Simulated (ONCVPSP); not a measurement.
## Cutoff test, Cu (Z = 29), ONCV

ONCVPSP 4.0.1 input, shortened (lines: element, Z, core and valence counts, functional; n l f; lmax; l rc ep ncon nbas qcut; lloc lpopt rc5 dvloc0; l nproj debl; icmod fcfact rcfact), PBE, scalar-relativistic:

```
  Cu 29.00    3    4        4      upf
    1    0    2.00
    2    0    2.00
    2    1    6.00
    3    0    2.00
    3    1    6.00
    3    2   10.00
    4    0    1.00
    2
    0    0.95    0.00    4    8   13.50
    1    1.05    0.00    4    9   14.70
    2    1.50    0.00    3    8   10.10
    4    5    0.65    0.00
    0    3    1.30
    1    2    2.50
    2    2    4.00
    0    0.00    0.00
```

In the p channel the program set the typed energies aside and used -2.651, 0.250 Ha.

**Question.** For each optimised wave give the share of its norm inside rc, the residual kinetic energy above qcut (Ha) and the cutoffs (Ha) for errors of 10, 1, 0.1 and 0.01 mHa per electron.

**Answer.**

```json
{"wave": "3s", "norm inside rc": "0.827", "residual KE": "1.8e-06", "10 mHa": "52.2", "1 mHa": "65.8", "0.1 mHa": "76.2", "0.01 mHa": "84.4"}
{"wave": "4s", "norm inside rc": "0.022", "residual KE": "3.3e-07", "10 mHa": "33.0", "1 mHa": "52.3", "0.1 mHa": "66.7", "0.01 mHa": "78.0"}
{"wave": "s projector 3", "norm inside rc": "0.026", "residual KE": "6.3e-07", "10 mHa": "37.3", "1 mHa": "56.0", "0.1 mHa": "69.7", "0.01 mHa": "80.3"}
{"wave": "3p", "norm inside rc": "0.847", "residual KE": "6.5e-09", "10 mHa": "36.5", "1 mHa": "46.0", "0.1 mHa": "54.4", "0.01 mHa": "61.3"}
{"wave": "p projector 2", "norm inside rc": "0.034", "residual KE": "3.7e-09", "10 mHa": "25.6", "1 mHa": "36.8", "0.1 mHa": "45.7", "0.01 mHa": "53.5"}
{"wave": "3d", "norm inside rc": "0.817", "residual KE": "1.7e-05", "10 mHa": "35.1", "1 mHa": "41.1", "0.1 mHa": "46.1", "0.01 mHa": "112.4"}
{"wave": "d projector 2", "norm inside rc": "0.202", "residual KE": "1.0e-04", "10 mHa": "39.0", "1 mHa": "45.4", "0.1 mHa": "52.4", "0.01 mHa": "150.2"}
```

The occupied waves need 66 Ha and 76 Ha for 1 and 0.1 mHa. 1 of 4 tests not solved or not reliable.

Cost: the ONCVPSP run behind this needed 3.3 s of wall time on one thread (processor not recorded).
